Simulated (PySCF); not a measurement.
A PySCF script (with the pyscf-properties extension) for the NMR shieldings of `InChI=1S/C5H12GeS2/c1-4-6(3)8-5(2)7/h6H,4H2,1-3H3/t6-/m1/s1`, on a GFN2-xTB geometry:

```python
import basis_set_exchange as bse
import numpy as np
from pyscf import gto, dft
from pyscf.prop import nmr

atoms = """
C    -1.792945    2.003425   -0.326759
C    -1.673227    0.542300   -0.731422
Ge   -1.034918   -0.618489    0.775746
C    -0.836165   -2.573730    0.470260
S     0.811046    0.240429    1.810522
C     1.985199    0.060984    0.556067
C     3.357646    0.524466    0.900884
S     1.629555   -0.565101   -0.911224
H    -2.215017    2.589776   -1.141061
H    -2.437722    2.108409    0.545003
H    -0.816510    2.416544   -0.079220
H    -1.006951    0.433014   -1.585188
H    -2.649258    0.153746   -1.022624
H    -1.996399   -0.421859    1.950619
H    -0.229039   -2.777036   -0.405479
H    -0.375153   -3.041869    1.335582
H    -1.821050   -3.005798    0.323439
H     3.345929    1.594982    1.108189
H     4.041137    0.324473    0.079074
H     3.708695    0.022013    1.802133
"""
names = dict.fromkeys(["C", "Ge", "S", "H"], "pcSseg-1")
basis = {el: gto.basis.parse(bse.get_basis(n, elements=[el], fmt="nwchem")) for el, n in names.items()}
mol = gto.M(atom=atoms, basis=basis, charge=0, verbose=0)
mf = dft.RKS(mol, xc="PBE0")
mf.grids.level = 2
mf.grids.alignment = dft.numint.BLKSIZE   # the property module wants whole blocks of grid points
mf.conv_tol = 1e-9
mf.kernel()

calc = nmr.RKS(mf)   # GIAO
C = mf.mo_coeff
Co = C[:, mf.mo_occ > 0]
resp = mf.gen_response(singlet=True, hermi=2)
def vind(x):   # induced exchange potential for any number of trial vectors
    d = np.einsum("pi,xij,qj->xpq", C, 2 * x.reshape(-1, C.shape[1], Co.shape[1]), Co, optimize=True)
    return np.einsum("xpq,pi,qj->xij", resp(d - d.transpose(0, 2, 1)), C, Co, optimize=True).ravel()
mo1, _ = nmr.rhf.solve_mo1(calc, with_cphf=vind)
sigma = calc.kernel(mo1)
for i, s in enumerate(sigma):   # ppm
    w = np.linalg.eigvalsh((s + s.T) / 2)
    print("%2d %-2s iso %8.1f  s11 %8.1f  s22 %8.1f  s33 %8.1f" % (i, mol.atom_pure_symbol(i), w.mean(), *w))
```

**Question.** What does it print?

**Answer.** 
```
 0 C  iso    175.0  s11    166.6  s22    171.2  s33    187.2
 1 C  iso    168.6  s11    154.8  s22    166.0  s33    185.1
 2 Ge iso   1355.9  s11   1145.8  s22   1384.5  s33   1537.5
 3 C  iso    183.2  s11    170.8  s22    180.4  s33    198.5
 4 S  iso    235.7  s11   -149.9  s22    218.8  s33    638.3
 5 C  iso    -74.3  s11   -232.6  s22   -118.6  s33    128.4
 6 C  iso    143.3  s11    119.9  s22    122.5  s33    187.3
 7 S  iso   -303.2  s11  -1028.3  s22   -282.2  s33    401.0
 8 H  iso     30.3  s11     25.0  s22     27.1  s33     38.9
 9 H  iso     30.6  s11     25.9  s22     29.0  s33     37.1
10 H  iso     30.5  s11     24.4  s22     31.1  s33     35.9
11 H  iso     29.4  s11     24.4  s22     29.1  s33     34.7
12 H  iso     30.6  s11     24.9  s22     29.6  s33     37.4
13 H  iso     26.9  s11     21.1  s22     21.5  s33     38.0
14 H  iso     30.0  s11     23.9  s22     29.7  s33     36.4
15 H  iso     31.1  s11     25.7  s22     28.5  s33     39.1
16 H  iso     31.2  s11     26.0  s22     28.1  s33     39.5
17 H  iso     28.5  s11     25.0  s22     27.7  s33     32.8
18 H  iso     28.5  s11     24.2  s22     28.2  s33     33.1
19 H  iso     28.5  s11     24.8  s22     27.9  s33     32.9
```

These numbers come from an equivalent density-fitted implementation of the same equations, which agrees with the script to about 0.01 ppm for H and up to a few tenths of a ppm for heavy atoms, so last digits may differ.

Relativistic effects, spin–orbit coupling among them, are left out; they matter for Ge and for the light atoms bonded to it.

Size and cost of the density-fitted run: 234 basis functions, 2.1 min wall time on 1 thread of an Arm Neoverse N1, shared host; peak memory 1 GiB.
